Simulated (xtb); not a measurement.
Intended: H$_{2}$O$_{2}$Zn (SMILES [OH][Zn][OH]), singlet, geometry from GFN2-xTB (such geometries of metal compounds can be far from the true shape), GFN2-xTB (xtb).

The xtb input:
```
$ xtb mol.xyz --gfn 2 --chrg 0 --uhf 0 --json

# file mol.xyz
4

Zn   -0.00043581    0.16948187    0.03107190
O     1.25323209   -0.15772531   -1.08183775
O    -1.25144443   -0.53747576    0.95438330
H    -1.82782845   -0.03845981    1.52920600
```

The log (banner, timings and long lists left out):

```
   ID    Z sym.   atoms
    1   30 Zn     1
    2    8 O      2, 3
    3    1 H      4

           -------------------------------------------------
          |                Calculation Setup                |
           -------------------------------------------------

           -------------------------------------------------
          |                 G F N 2 - x T B                 |
           -------------------------------------------------

          ...................................................
          :                      SETUP                      :
          :.................................................:
          :  # basis functions                  13          :
          :  # atomic orbitals                  13          :
          :  # shells                            7          :
          :  # electrons                        15          :
          :  max. iterations                   250          :
          :  Hamiltonian                  GFN2-xTB          :
          :  restarted?                      false          :
          :  GBSA solvation                  false          :
          :  PC potential                    false          :
          :  electronic temp.          300.0000000     K    :
          :  accuracy                    1.0000000          :
          :  -> integral cutoff          0.2500000E+02      :
          :  -> integral neglect         0.1000000E-07      :
          :  -> SCF convergence          0.1000000E-05 Eh   :
          :  -> wf. convergence          0.1000000E-03 e    :
          :  Broyden damping             0.4000000          :
          :  net charge                          0          :
          :  unpaired electrons                  0          :
          ...................................................

 iter      E             dE          RMSdq      gap      omega  full diag
   1     -8.9857733 -0.898577E+01  0.106E+01    3.53       0.0  T
   2     -8.9911525 -0.537926E-02  0.635E+00    5.29       1.0  T
   3     -8.7492450  0.241908E+00  0.716E+00    3.43       1.0  T
   4     -8.9135076 -0.164263E+00  0.526E+00    3.00       1.0  T
   5     -9.0433649 -0.129857E+00  0.235E+00    4.08       1.0  T
   6     -9.0596076 -0.162427E-01  0.138E+00    4.25       1.0  T
   7     -9.0611754 -0.156781E-02  0.130E+00    4.27       1.0  T
   8     -9.0616419 -0.466417E-03  0.124E+00    4.26       1.0  T
   9     -9.0670669 -0.542506E-02  0.972E-01    4.34       1.0  T
[...]
         :: total energy              -9.041465089291 Eh    ::
[...]
        10                         -0.0874605              -2.3799
        11                         -0.0322613              -0.8779
        12                          0.1134021               3.0858
        13                          0.4789655              13.0333
      -------------------------------------------------------------
                  HL-Gap            0.1597494 Eh            4.3470 eV
             Fermi-level           -0.4420793 Eh          -12.0296 eV

     #   Z          covCN         q      C6AA      α(0)
     1  30 Zn       1.479     0.374   120.585    21.451
     2   8 O        0.738    -0.277    19.419     5.905
     3   8 O        1.544    -0.440    21.716     6.287
     4   1 H        0.808     0.343     0.604     1.221

 Mol. C6AA /au·bohr⁶  :        421.481446
 Mol. C8AA /au·bohr⁸  :      19237.161806
 Mol. α(0) /au        :         34.863576

Wiberg/Mayer (AO) data.
largest (>0.10) Wiberg bond orders for each atom

 ---------------------------------------------------------------------------
     #   Z sym  total        # sym  WBO       # sym  WBO       # sym  WBO
 ---------------------------------------------------------------------------
     1  30 Zn   2.006 --     2 O    1.048     3 O    0.947
     2   8 O    1.485 --     1 Zn   1.048     3 O    0.433
     3   8 O    2.248 --     1 Zn   0.947     4 H    0.868     2 O    0.433
     4   1 H    0.882 --     3 O    0.868
 ---------------------------------------------------------------------------

Topologies differ in total number of bonds
Writing topology from bond orders to xtbtopo.mol

molecular dipole:
                 x           y           z       tot (Debye)
 q only:       -0.802       0.624       0.787
   full:       -1.029       1.029       1.051       4.564
molecular quadrupole (traceless):
                xx          xy          yy          xz          yz          zz
 q only:        0.159      -1.162      -0.616      -0.309       0.858       0.457
  q+dip:       -0.275      -1.735      -0.231       0.495       1.292       0.506
   full:       -0.689      -2.140       0.005       1.862       1.440       0.684

           -------------------------------------------------
          | TOTAL ENERGY               -9.041465089291 Eh   |
          | GRADIENT NORM               0.007854039710 Eh/α |
          | HOMO-LUMO GAP               4.347001782757 eV   |
           -------------------------------------------------

normal termination of xtb
```

Question: What went wrong, and how is it mended?

Answer: The line of atom 3 (H) was lost. The run ends without an error, but with the wrong result: -9.04147 Eh against -9.68372 Eh for the correct input (403.0 kcal/mol). Signs: gap 4.35 eV in place of 4.28 eV; gradient norm 0.008 Eh/bohr in place of 0.000 Eh/bohr. Mend: put the missing hydrogen line back.
```diff
 # file mol.xyz
-4
+5
+H      1.82660149     0.51561231    -1.44172741
```
